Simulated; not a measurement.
CH9NSi2Zn (`[CH3][Zn][N]([SiH3])[SiH3]`), charge 0, multiplicity 1.

(1) Give a relaxed structure at PBE0-D4/def2-TZVP. (An estimate is asked.)

## Answers

(1) Computed: 
Cartesian coordinates in Å:
```
C -2.586 -0.248 1.578
Zn -0.949 -0.092 0.581
N 0.622 0.059 -0.379
Si 0.579 0.920 -1.865
Si 2.036 -0.669 0.271
H -3.410 0.216 1.031
H -2.495 0.246 2.547
H -2.834 -1.297 1.748
H 0.971 0.071 -3.027
H 1.479 2.109 -1.864
H -0.817 1.399 -2.095
H 1.677 -1.340 1.556
H 3.111 0.323 0.557
H 2.616 -1.698 -0.639
```
Point group Cs.
This is one stationary point; other conformers may exist.

Wall-clock time of a run on this molecule: PBE0-D4/def2-TZVP vibrational analysis, 2.1 min. It ran on one NVIDIA H100 GPU, with 2 threads of AMD EPYC 7R13. Shared host and GPU; development build.
